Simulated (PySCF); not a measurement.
Relatives of 4-fluorotoluene: gas-phase deprotonation enthalpies (298 K, kJ/mol) at the best site tried

Computed at ωB97X-D3(BJ)/ma-def2-TZVP // PBE0-D3(BJ)/ma-def2-SVP with PySCF (density fitting, grid level 2). ωB97X-D3(BJ) is ωB97X-V with D3(BJ) in place of VV10. Enthalpies at 298.15 K use unscaled GFN2-xTB harmonic frequencies. These were taken at the GFN2-xTB minima.

Starting point: 4-fluorotoluene, `Cc1ccc(F)cc1` (C7H7F), 1618 (`[CH2-]c1ccc(F)cc1`).

```csv
molecule,value,change,site or products
"2-fluorophenol, Oc1ccccc1F (C6H5FO)",1448,-170,[O-]c1ccccc1F
"2,4-difluoroaniline, Nc1ccc(F)cc1F (C6H5F2N)",1530,-88,[NH-]c1ccc(F)cc1F
"1,2,3-trifluorobenzene, Fc1cccc(F)c1F (C6H3F3)",1594,-24,Fc1[c-]ccc(F)c1F
```

Gas phase, one low conformer a species, no spin-orbit coupling; the best conformer of a species may have been missed, which can turn small differences round.

Problem. How does the value change on going from the starting point to p-xylene, `Cc1ccc(C)cc1` (C8H10)?

Solution. It rises by 10 to 1628 (`[CH2-]c1ccc(C)cc1`).

Run times: 5 timed runs behind this (inputs of 12 to 18 atoms) took 6.7 to 17 min of wall time each (median 11 min), on one thread of various Arm Neoverse and Intel Xeon processors. The hosts were shared with other jobs.
